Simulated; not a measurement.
Program: an electronic-structure code.

Input:

```yaml
crystal:
  periodic: [false, false, false]
  atoms:
    - { symbol: Sn, position_ang: [-0.03009, 0.08889, -0.017218] }
    - { symbol: O, position_ang: [0.042019, 0.000577, 2.064744] }
    - { symbol: H, position_ang: [-0.851971, -0.031547, 2.462461] }
    - { symbol: O, position_ang: [1.837015, -0.333175, -0.608037] }
    - { symbol: H, position_ang: [1.810275, -1.221797, -1.021266] }
    - { symbol: H, position_ang: [-0.889733, 1.389972, -0.733294] }
    - { symbol: O, position_ang: [-1.146582, -1.539239, -0.453616] }
    - { symbol: H, position_ang: [-0.836338, -2.309562, 0.065419] }
    - { symbol: F, position_ang: [1.14592, 1.98024, 1.251139] }
    - { symbol: H, position_ang: [0.783786, 1.334741, 1.917769] }
basis:
  gaussian: { orbitals: def2-SVP }
hamiltonian:
  xc: blyp
  dispersion: d4
neb:
  order_check: false
  images: 6
  f_tol: 0.03
  max_iterations: 8
  climbing: false
  final_atoms:
    - { symbol: Sn, position_ang: [0.19451848, 0.34084822, -0.68924645] }
    - { symbol: O, position_ang: [-0.25493674, -0.45711209, 2.68432573] }
    - { symbol: H, position_ang: [-1.06111387, -0.04254655, 3.05195035] }
    - { symbol: O, position_ang: [1.86636407, -0.22916587, -1.63096381] }
    - { symbol: H, position_ang: [2.20388698, -1.05953419, -1.23408736] }
    - { symbol: H, position_ang: [-0.63957971, 1.46003732, -1.69419595] }
    - { symbol: O, position_ang: [-0.79441718, -1.19625009, 0.09173594] }
    - { symbol: H, position_ang: [-0.66875372, -1.12080377, 1.08680206] }
    - { symbol: F, position_ang: [0.77044829, 1.35127638, 0.94898892] }
    - { symbol: H, position_ang: [0.24788439, 0.31235063, 2.31279158] }
  initial_path:
    images:
      - { positions_ang: [[-0.03009, 0.08889, -0.017218], [0.042019, 0.000577, 2.064744], [-0.851971, -0.031547, 2.462461], [1.837015, -0.333175, -0.608037], [1.810275, -1.221797, -1.021266], [-0.889733, 1.389972, -0.733294], [-1.146582, -1.539239, -0.453616], [-0.836338, -2.309562, 0.065419], [1.14592, 1.98024, 1.251139], [0.783786, 1.334741, 1.917769]] }
      - { positions_ang: [[-0.0231451, 0.06082312, -0.01198534], [0.03634148, 0.01092839, 2.13495039], [-0.86109815, -0.08975933, 2.52005908], [1.83629194, -0.24583556, -0.62679104], [1.90646829, -1.15345387, -0.95090428], [-0.87228035, 1.39308111, -0.69426466], [-1.08779686, -1.56200218, -0.4978134], [-0.99373664, -2.24046679, 0.09777701], [1.14560782, 1.90506692, 1.0756892], [0.77764856, 1.28071818, 1.88138405]] }
      - { positions_ang: [[-0.01620019, 0.03275624, -0.00675267], [0.03066396, 0.02127977, 2.20515678], [-0.87022529, -0.14797165, 2.57765716], [1.83556889, -0.15849612, -0.64554508], [2.00266158, -1.08511075, -0.88054255], [-0.8548277, 1.39619023, -0.65523532], [-1.02901173, -1.58476536, -0.54201081], [-1.15113528, -2.17137159, 0.13013501], [1.14529563, 1.82989385, 0.90023939], [0.77151113, 1.22669537, 1.8449991]] }
      - { positions_ang: [[-0.00925529, 0.00468936, -0.00152001], [0.02498645, 0.03163116, 2.27536317], [-0.87935244, -0.20618398, 2.63525525], [1.83484583, -0.07115668, -0.66429912], [2.09885487, -1.01676762, -0.81018083], [-0.83737505, 1.39929934, -0.61620599], [-0.97022659, -1.60752854, -0.58620821], [-1.30853392, -2.10227638, 0.16249302], [1.14498345, 1.75472077, 0.72478959], [0.76537369, 1.17267255, 1.80861414]] }
      - { positions_ang: [[0.02283164, 0.0406834, -0.09752407], [-0.0174358, -0.033753, 2.36387484], [-0.90922999, -0.20775534, 2.71946801], [1.83903855, -0.05629823, -0.81043153], [2.15508515, -0.99358722, -0.84058388], [-0.80163886, 1.40930867, -0.75347769], [-0.91991733, -1.55853012, -0.50830079], [-1.28459331, -1.93245377, 0.30840488], [1.09134464, 1.66486883, 0.68162529], [0.68881632, 1.02661679, 1.86504594]] }
      - { positions_ang: [[0.08006059, 0.14073834, -0.29476487], [-0.09660278, -0.17487269, 2.4706918], [-0.95985795, -0.15268575, 2.83029546], [1.84814706, -0.11392078, -1.08394229], [2.17135243, -1.01556954, -0.97175171], [-0.74761915, 1.42621822, -1.06705044], [-0.87808395, -1.43777011, -0.30828855], [-1.07931345, -1.66190377, 0.56787061], [0.98437919, 1.56033801, 0.7707465], [0.54183901, 0.78852807, 2.01429449]] }
      - { positions_ang: [[0.13728953, 0.24079328, -0.49200566], [-0.17576976, -0.31599239, 2.57750876], [-1.01048591, -0.09761615, 2.9411229], [1.85725556, -0.17154332, -1.35745305], [2.18761971, -1.03755187, -1.10291953], [-0.69359943, 1.44312777, -1.3806232], [-0.83625056, -1.3170101, -0.10827631], [-0.87403358, -1.39135377, 0.82733633], [0.87741374, 1.4558072, 0.85986771], [0.3948617, 0.55043935, 2.16354303]] }
      - { positions_ang: [[0.19451848, 0.34084822, -0.68924645], [-0.25493674, -0.45711209, 2.68432573], [-1.06111387, -0.04254655, 3.05195035], [1.86636407, -0.22916587, -1.63096381], [2.20388698, -1.05953419, -1.23408736], [-0.63957971, 1.46003732, -1.69419595], [-0.79441718, -1.19625009, 0.09173594], [-0.66875372, -1.12080377, 1.08680206], [0.77044829, 1.35127638, 0.94898892], [0.24788439, 0.31235063, 2.31279158]] }
  spring: -5.0
```

Run as:

```bash
$ dft run input.yaml --threads 2 --pin off --max-ram 3072MiB --backend cpu --events-out ev --progress --plain --runs-dir out
```

Does this input run?

The input was rejected before any iteration.

```
Error: invalid value for `neb.spring`: must be finite and > 0; got -5 eV/Å²
```

Timing: the BLYP-D4/def2-SVP path search behind this (10 atoms in its input) lasted 0.02 s of wall time on 2 threads of AMD EPYC 9B45 (Zen 5). The host was shared with other jobs. The program was a development build.
